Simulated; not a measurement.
Reaction (substitution at a C–C bond): `CC1C=CCS1(=O)=O` + `C[O][SnH]([SH])[Cl]` → `C[O][SnH]([Cl])[S]C` + `O=S1(=O)CC=CC1`

Computed with an electronic-structure code on PBE0-D4/def2-TZVP structures; ΔE is electronic, products minus reactants. CCSD(T)/CBS adds triple-zeta CCSD(T) − MP2 to the extrapolated MP2 energy (def2 sets, frozen cores). DFT in def2-TZVPP. B3LYP here is the variant with VWN-RPA as its local correlation; programs differ in this. def2 core potentials past Kr. For Sn outer-core shells are correlated without core-valence functions, which leaves a few kJ/mol of doubt a bond. Each species was taken in one conformer, which may not be the lowest.

Is it downhill or uphill in electronic energy at CCSD(T)/CBS, and by how much? (Best estimate.)

The program gave: Uphill: ΔE = +24.7 kJ/mol.

What do these levels give: B3LYP-D4, ωB97X-V, CCSD/def2-TZVPP, CCSD(T)/def2-TZVPP, MP2/def2-QZVPP, HF/CBS(def2)? (An estimate is asked.)

The program gave: B3LYP-D4 22.5, ωB97X-V 25.6, CCSD/def2-TZVPP 29.1, CCSD(T)/def2-TZVPP 29.3, MP2/def2-QZVPP 26.7, HF/CBS(def2) 22.8 kJ/mol.

Largest T1 diagnostic among the species: 0.015.

In def2-TZVPP, CCSD(T) changes the Hartree–Fock value by +5.8 kJ/mol (the triples alone add +0.2 kJ/mol) and MP2 changes it by +6.0 kJ/mol.

Wall times of runs on species here: PBE0-D4/def2-TZVP vibrational analysis (3 runs), 2.4 to 5.3 min each. They ran on 2 to 4 threads of AMD EPYC 7R13 (where recorded), plus one NVIDIA H100 GPU for 2 of the runs. Some shared hosts and GPUs; development build.
